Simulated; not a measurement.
`BOC(C)C` → `BO` + `C=CC` at 600 K and 1 bar (alkene loss).

Gas-phase electronic energies from the program, PBE0-D4/def2-TZVP geometries. CBS: MP2 limit from def2 TZ/QZ plus the TZ coupled-cluster correction, frozen cores. This one scheme is used for every species. One conformer a species, not always the lowest.

```tsv
species	CCSD(T)/CBS energy (Eh)	H − E (kJ/mol)	S (J/(mol·K))
`BOC(C)C`	-219.57904	379.2	427.8
`BO`	-101.80414	119.7	267.1
`C=CC`	-117.74610	248.6	323.1
```

H − E and S are ideal-gas, rigid-rotor, harmonic terms from PBE0-D4/def2-TZVP, for one conformer and one mirror image of each species. 1 Eh = 2625.50 kJ/mol, R = 8.31446 J/(mol·K).

Q: By hand: ΔE, ΔH, ΔS and ΔG.

A: ΔE = (-101.80414) + (-117.74610) − (-219.57904) = 0.02880 Eh = 75.6 kJ/mol. Δ(H − E) = 119.7 + 248.6 − 379.2 = -10.9, so ΔH = 64.7 kJ/mol. ΔS = 267.1 + 323.1 − 427.8 = 162.4 J/(mol·K). ΔG = 64.7 − 600 × (162.4)/1000 = -32.7 kJ/mol.

Q: By hand: the equilibrium constant, and the temperature at which ΔG would vanish if ΔH and ΔS stayed fixed.

A: log₁₀ K = −ΔG/(RT ln 10) = 2.8. ΔG = 0 at ΔH/ΔS = 398 K.

The number of gas molecules changes by +1, which sets the sign of ΔS. A doubt of 5 kJ/mol in ΔE shifts log₁₀ K by 0.4 here. Other conformers and mirror images would add mixing entropy, several J/(mol·K) or more a flexible species. Modes under 60 cm⁻¹, often nearly free rotors, make the harmonic entropy too high. These are equilibria of isolated gas molecules and say nothing of rates. Largest T1 diagnostic: 0.014 (customary marks: 0.02 for closed shells, 0.045 for open ones).

Wall-clock times of runs on species here (5 to 14 atoms): PBE0-D4/def2-TZVP relaxation (3 runs), 3.9 to 18 s each; PBE0-D4/def2-TZVP vibrational analysis (3 runs), 13 s to 2.8 min each. They ran on 2 to 4 threads (processor not recorded). The program was a development build.
